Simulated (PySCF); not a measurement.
Bonds: Cu1-N2, Cu1-Se13, N2-C3, N2-C7, C3-C4, C4-C5, C5-C6, C6-C7, Se13-C14. C3 carries H8; C4 carries H9; C5 carries H10; C6 carries H11; C7 carries H12; C14 carries H15, H16, H17.

Geometry: PBE0-D3(BJ)/def2-SVP; GIAO absolute shieldings from PySCF 2.14.0 with density-fitted response routines, gas phase, non-relativistic, averaged over equivalent atoms.

At PBE/pcSseg-1 (pcSseg-2 on Cu) (273 basis functions):
```csv
atoms,σ (ppm)
Cu1,477.9
N2,-16.2
C3/C7,28.9
C5,40.0
C4/C6,50.3
C14,174.4
H8/H12,22.62
H10,23.54
H9/H11,23.90
H15/H16/H17,29.55
Se13,2006.0
```

Task: What do these become at PBE0/pcSseg-1 (pcSseg-2 on Cu)?

Result: 
| atoms | σ at PBE0/pcSseg-1 (pcSseg-2 on Cu) | change |
| --- | --- | --- |
| Cu1 | 980.1 | +502.2 |
| N2 | -23.2 | -7.0 |
| C3/C7 | 28.5 | -0.4 |
| C5 | 39.5 | -0.5 |
| C4/C6 | 53.4 | +3.1 |
| C14 | 180.3 | +5.9 |
| H8/H12 | 22.52 | -0.10 |
| H10 | 23.29 | -0.25 |
| H9/H11 | 23.72 | -0.18 |
| H15/H16/H17 | 29.70 | +0.15 |
| Se13 | 2158.5 | +152.5 |

The largest change is at Cu1 (Cu bonded to N, Se). Cost: 273 basis functions. The order of the carbon signals is the same at both levels.

Relativistic effects, spin–orbit coupling among them, are left out; they matter for Se and for the light atoms bonded to it.

Wall time of the runs with 17 atoms in the input: PBE0/pcSseg-1 Cu:pcSseg-2 NMR shielding, 48 s; PBE/pcSseg-1 Cu:pcSseg-2 NMR shielding, 61 s. They ran on 2 threads of AMD EPYC 9R45. Each time covers all that its run computed. The hosts were shared, so the times are rough.
